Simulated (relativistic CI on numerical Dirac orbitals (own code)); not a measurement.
# Inner-shell lines of Tb32+

Computed by Dirac-Coulomb-Breit CI, separate exchange-only KLI orbitals for each configuration, QED by a radiative potential, valence Slater integrals scaled by 0.9 (own radial code, finite nucleus).

CI space (outside the closed core [Ar]): 3d¹⁰4s²4p³, 3d⁹4s²4p⁴, 3d⁹4s²4p³4f, 3d⁹4s²4p³5p, 3d⁹4s4p⁵, 3d¹⁰4s4p⁴. Levels of other configurations are missing.

The table holds the strongest lines. The upper levels have an inner-shell vacancy. Auger decay, open to those above the ionisation limit, is not computed, and radiative decays to configurations outside the model are missing too. Absolute energies can be off by a few tenths of a per cent, and at this charge the scaling can make term splittings too narrow, so close lines can change order. LS names give the leading component, which can be well under half, for lower levels too. Brackets number the levels in order of energy.

| E (eV) | Upper | Lower | A (s⁻¹) | gA (s⁻¹) |
| --- | --- | --- | --- | --- |
| 1422.73 | 3d⁹4s²4p³4f ²F5/2 [106] | 3d¹⁰4s²4p³ ²P°3/2 [1] | 3.50e+13 | 2.10e+14 |
| 1423.57 | 3d⁹4s²4p³4f ²G7/2 [258] | 3d¹⁰4s²4p³ ²D°5/2 [3] | 2.73e+13 | 2.19e+14 |
| 1424.29 | 3d⁹4s²4p³4f ²F5/2 [395] | 3d¹⁰4s²4p³ ²P°3/2 [5] | 3.80e+13 | 2.28e+14 |
| 1424.30 | 3d⁹4s²4p³4f ²F5/2 [259] | 3d¹⁰4s²4p³ ²D°5/2 [3] | 3.08e+13 | 1.85e+14 |
| 1460.28 | 3d⁹4s²4p³4f ²D3/2 [209] | 3d¹⁰4s²4p³ ²P°3/2 [1] | 4.34e+13 | 1.73e+14 |
| 1460.85 | 3d⁹4s²4p³4f ²D3/2 [211] | 3d¹⁰4s²4p³ ²P°3/2 [1] | 1.22e+14 | 4.87e+14 |
| 1461.59 | 3d⁹4s²4p³4f ²D5/2 [217] | 3d¹⁰4s²4p³ ²P°3/2 [1] | 4.52e+13 | 2.71e+14 |
| 1461.94 | 3d⁹4s²4p³4f ²P1/2 [218] | 3d¹⁰4s²4p³ ²P°3/2 [1] | 1.11e+14 | 2.22e+14 |
| 1462.01 | 3d⁹4s²4p³4f ²F5/2 [219] | 3d¹⁰4s²4p³ ²P°3/2 [1] | 1.02e+14 | 6.10e+14 |
| 1462.03 | 3d⁹4s²4p³4f ⁴P1/2 [347] | 3d¹⁰4s²4p³ ⁴S°3/2 [2] | 1.78e+14 | 3.55e+14 |
| 1462.03 | 3d⁹4s²4p³4f ²F7/2 [369] | 3d¹⁰4s²4p³ ²D°5/2 [3] | 1.49e+14 | 1.19e+15 |
| 1462.49 | 3d⁹4s²4p³4f ²D3/2 [386] | 3d¹⁰4s²4p³ ²P°1/2 [4] | 1.18e+14 | 4.71e+14 |
| 1462.74 | 3d⁹4s²4p³4f ²D3/2 [351] | 3d¹⁰4s²4p³ ⁴S°3/2 [2] | 1.45e+14 | 5.78e+14 |
| 1462.93 | 3d⁹4s²4p³4f ⁴P5/2 [352] | 3d¹⁰4s²4p³ ⁴S°3/2 [2] | 1.29e+14 | 7.77e+14 |
| 1463.27 | 3d⁹4s²4p³4f ²P1/2 [425] | 3d¹⁰4s²4p³ ²P°3/2 [5] | 1.79e+14 | 3.59e+14 |
| 1463.59 | 3d⁹4s²4p³4f ²P3/2 [374] | 3d¹⁰4s²4p³ ²D°5/2 [3] | 1.63e+14 | 6.52e+14 |
| 1463.60 | 3d⁹4s²4p³4f ²D5/2 [375] | 3d¹⁰4s²4p³ ²D°5/2 [3] | 1.61e+14 | 9.66e+14 |
| 1463.70 | 3d⁹4s²4p³4f ²D5/2 [426] | 3d¹⁰4s²4p³ ²P°3/2 [5] | 1.71e+14 | 1.03e+15 |
| 1464.42 | 3d⁹4s²4p³4f ²P1/2 [391] | 3d¹⁰4s²4p³ ²P°1/2 [4] | 1.70e+14 | 3.40e+14 |
| 1464.97 | 3d⁹4s²4p³4f ²P3/2 [427] | 3d¹⁰4s²4p³ ²P°3/2 [5] | 1.71e+14 | 6.84e+14 |

Timing: the calculation behind this took 1 s (wall time) on one thread (processor not recorded).
